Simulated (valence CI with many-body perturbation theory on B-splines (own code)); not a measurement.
# Level structure of Pa LII

Computed by relativistic CI+MBPT: four valence electrons over a frozen Dirac-Fock core [Kr], a basis of 7 s, 7 p, 8 d, 6 f, 4 g, 1 h functions for each j, with the one-electron correlation potential Σ1 (screened to all orders), the two-electron term Σ2, the three-electron term Σ3, Breit, model QED; selected single and double excitations, second order for the rest, scaled by the run's own slope (own B-spline code, finite nucleus).

No measured spectrum was set against this ion. As an estimate, large intervals hold to a few tenths of a per cent, small ones and those within an open d or f shell to about a per cent. Excitations out of the core, of the other parity, are not computed and may begin above about 180 eV (a cautious bound); beyond it only levels of the ground parity were kept, without lifetimes.

Levels 1 to 34 of 34, with energies above the lowest level, (4d3/2^4) J=0. "Leading %" is the weight of the configuration and term that name the level; weights of strongly mixed levels are sums over their largest components and can fall short. In the jj column 3d3/2^4 stands for four electrons in 3d with j = 3/2.

| No. | Configuration | Term | J | E (cm⁻¹) | Leading % | g | Second component | Leading jj |
| --- | --- | --- | --- | --- | --- | --- | --- | --- |
| 1 | 4d⁴ | ³P | 0 | 0 | 61 |  | 24 % 4d⁴ ⁵D | 4d3/2^4 (99 %) |
| 2 | 4d⁴ | ⁵D | 1 | 403590 | 54 | 1.494 | 45 % 4d⁴ ³P | 4d3/2^3 4d5/2 (99 %) |
| 3 | 4d⁴ | ³F | 4 | 457530 | 27 | 1.055 | 26 % 4d⁴ ¹G | 4d3/2^3 4d5/2 (99 %) |
| 4 | 4d⁴ | ⁵D | 2 | 470490 | 26 | 1.180 | 20 % 4d⁴ ¹D | 4d3/2^3 4d5/2 (98 %) |
| 5 | 4d⁴ | ³F | 3 | 483110 | 31 | 1.099 | 20 % 4d⁴ ³G | 4d3/2^3 4d5/2 (98 %) |
| 6 | 4d⁴ | ⁵D | 2 | 843590 | 59 | 1.328 | 14 % 4d⁴ ³P | 4d3/2^2 4d5/2^2 (98 %) |
| 7 | 4d⁴ | ⁵D | 0 | 844720 | 67 |  | 24 % 4d⁴ ¹S | 4d3/2^2 4d5/2^2 (99 %) |
| 8 | 4d⁴ | ³H | 4 | 860050 | 40 | 1.137 | 32 % 4d⁴ ⁵D | 4d3/2^2 4d5/2^2 (99 %) |
| 9 | 4d⁴ | ⁵D | 3 | 865540 | 48 | 1.192 | 28 % 4d⁴ ³G | 4d3/2^2 4d5/2^2 (98 %) |
| 10 | 4d⁴ | ³H | 5 | 884000 | 66 | 1.083 | 34 % 4d⁴ ³G | 4d3/2^2 4d5/2^2 (100 %) |
| 11 | 4d⁴ | ¹I | 6 | 899480 | 56 | 1.067 | 44 % 4d⁴ ³H | 4d3/2^2 4d5/2^2 (100 %) |
| 12 | 4d⁴ | ³D | 1 | 903640 | 45 | 1.039 | 38 % 4d⁴ ³P | 4d3/2^2 4d5/2^2 (98 %) |
| 13 | 4d⁴ | ³F | 3 | 915100 | 45 | 1.049 | 22 % 4d⁴ ³G | 4d3/2^2 4d5/2^2 (99 %) |
| 14 | 4d⁴ | ³G | 4 | 921460 | 51 | 1.033 | 41 % 4d⁴ ¹G | 4d3/2^2 4d5/2^2 (99 %) |
| 15 | 4d⁴ | ³F | 2 | 927090 | 34 | 1.068 | 29 % 4d⁴ ³P | 4d3/2^2 4d5/2^2 (99 %) |
| 16 | 4d⁴ | ³F | 2 | 979710 | 54 | 0.965 | 28 % 4d⁴ ³P | 4d3/2^2 4d5/2^2 (99 %) |
| 17 | 4d⁴ | ³F | 4 | 1000300 | 64 | 1.173 | 30 % 4d⁴ ¹G | 4d3/2^2 4d5/2^2 (99 %) |
| 18 | 4d⁴ | ¹D | 2 | 1054200 | 50 | 1.090 | 24 % 4d⁴ ³P | 4d3/2^2 4d5/2^2 (98 %) |
| 19 | 4d⁴ | ¹S | 0 | 1126000 | 54 |  | 45 % 4d⁴ ³P | 4d3/2^2 4d5/2^2 (95 %) |
| 20 | 4d⁴ | ⁵D | 4 | 1301400 | 42 | 1.180 | 24 % 4d⁴ ³H | 4d3/2 4d5/2^3 (98 %) |
| 21 | 4d⁴ | ³F | 3 | 1305300 | 40 | 1.226 | 36 % 4d⁴ ⁵D | 4d3/2 4d5/2^3 (99 %) |
| 22 | 4d⁴ | ³D | 1 | 1326400 | 44 | 1.053 | 30 % 4d⁴ ³P | 4d3/2 4d5/2^3 (99 %) |
| 23 | 4d⁴ | ³G | 5 | 1335600 | 66 | 1.136 | 34 % 4d⁴ ³H | 4d3/2 4d5/2^3 (100 %) |
| 24 | 4d⁴ | ³H | 6 | 1339900 | 56 | 1.085 | 44 % 4d⁴ ¹I | 4d3/2 4d5/2^3 (100 %) |
| 25 | 4d⁴ | ³F | 2 | 1367000 | 45 | 1.056 | 36 % 4d⁴ ³P | 4d3/2 4d5/2^3 (98 %) |
| 26 | 4d⁴ | ³D | 3 | 1375700 | 37 | 1.085 | 29 % 4d⁴ ¹F | 4d3/2 4d5/2^3 (99 %) |
| 27 | 4d⁴ | ¹S | 0 | 1404000 | 67 |  | 27 % 4d⁴ ³P | 4d3/2 4d5/2^3 (94 %) |
| 28 | 4d⁴ | ³P | 1 | 1434900 | 86 | 1.387 | 11 % 4d⁴ ³D | 4d3/2 4d5/2^3 (99 %) |
| 29 | 4d⁴ | ³F | 3 | 1436900 | 62 | 1.056 | 34 % 4d⁴ ¹F | 4d3/2 4d5/2^3 (100 %) |
| 30 | 4d⁴ | ¹G | 4 | 1440700 | 61 | 1.052 | 25 % 4d⁴ ³F | 4d3/2 4d5/2^3 (99 %) |
| 31 | 4d⁴ | ¹D | 2 | 1452700 | 54 | 1.117 | 26 % 4d⁴ ³P | 4d3/2 4d5/2^3 (96 %) |
| 32 | 4d⁴ | ³F | 4 | 1786100 | 45 | 1.171 | 20 % 4d⁴ ¹G | 4d5/2^4 (99 %) |
| 33 | 4d⁴ | ¹D | 2 | 1824100 | 29 | 1.139 | 26 % 4d⁴ ³P | 4d5/2^4 (98 %) |
| 34 | 4d⁴ | ³P | 0 | 1923900 | 58 |  | 39 % 4d⁴ ¹S | 4d5/2^4 (97 %) |

The ionisation energy to 4d³ ²D3/2 of the next ion comes out as 2969.4 eV (NIST: 2968 ± 4 eV (theoretical)). All 34 levels together are meant to be complete up to 1451300 cm⁻¹.

Time and hardware: the run behind this took 68 s on one thread of Intel Xeon at 2.3 GHz. The host was shared, so the time is rough.
